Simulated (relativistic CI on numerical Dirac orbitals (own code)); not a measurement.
Slater and spin-orbit integrals, Db+

Calculated at this level of theory: Dirac-Coulomb-Breit CI, separate exchange-only KLI orbitals for each configuration, model QED (radiative potential, 1s self-energy scaled to tabulated hydrogen-like ionisation energies), valence Slater integrals scaled by 0.85, P86 correlation energy added to each configuration (own radial code, finite nucleus).

Slater integrals F^k, G^k are unscaled and averaged over j, outside the closed core [Rn] 5f14; ζ comes from projecting the Hamiltonian with its Breit term on Σ l·s of the shell.

- 6d²7s²: F^2(6d,6d) = 44031, F^4(6d,6d) = 28837, ζ(6d) = 2956.5 cm⁻¹; <r>(6d) = 2.333, <r^2>(6d) = 6.415 (bohr units).
- 6d³7s: F^2(6d,6d) = 43251, F^4(6d,6d) = 28278, ζ(6d) = 2680.3, G^2(6d,7s) = 29320 cm⁻¹; <r>(6d) = 2.37, <r^2>(6d) = 6.628, <r>(7s) = 2.964, <r^2>(7s) = 9.86 (bohr units).
- 6d⁴: F^2(6d,6d) = 42391, F^4(6d,6d) = 27661, ζ(6d) = 2425.6 cm⁻¹; <r>(6d) = 2.411, <r^2>(6d) = 6.881 (bohr units).

(1) Give the Racah parameters of the d shell in 6d²7s².

In this model ζ of a weakly bound d, f or g electron outside closed shells comes out too small, for d by up to a factor of two or three and at times with the wrong sign; that of an outer p electron is too small as well.

Correlation outside the listed configurations is missing or only estimated: errors of thousands of cm⁻¹ between configurations and terms are usual at this charge. Rates and lifetimes follow the computed energies and can be off by large factors. The fine structure of a lone outer electron comes out too small, for d and f at times inverted, and misplaced configurations move strength between like terms.

Averages of the first 10 configurations, taken without configuration mixing, which lowers the lowest level and can move excited configurations by several eV; other configurations of the list can lie among them:

| Configuration | Parity | States | Average energy above the lowest level (eV) |
| --- | --- | --- | --- |
| 6d²7s² | even | 45 | 2.3 |
| 6d³7s | even | 240 | 4.3 |
| 6d⁴ | even | 210 | 7.2 |
| 6d²7s7p | odd | 540 | 7.9 |
| 6d7s²7p | odd | 60 | 6.4 |
| 6d³7p | odd | 720 | 10.3 |
| 6d²7s7d | even | 900 | 13.0 |
| 6d7s²6f | odd | 140 | 13.7 |
| 6d²7s7f | odd | 1260 | 15.8 |
| 6d7s²8s | even | 20 | 10.8 |

Answers

(1) B = F²/49 − 5F⁴/441 = 572 cm⁻¹ and C = 35F⁴/441 = 2289 cm⁻¹; values fitted to spectra at such low charge are typically 15 to 30 % smaller.

Timing: the calculation behind this needed 7.7 s on one thread of Intel Xeon Platinum 8259CL (Skylake/Cascade Lake). The host was shared, so the time is rough.
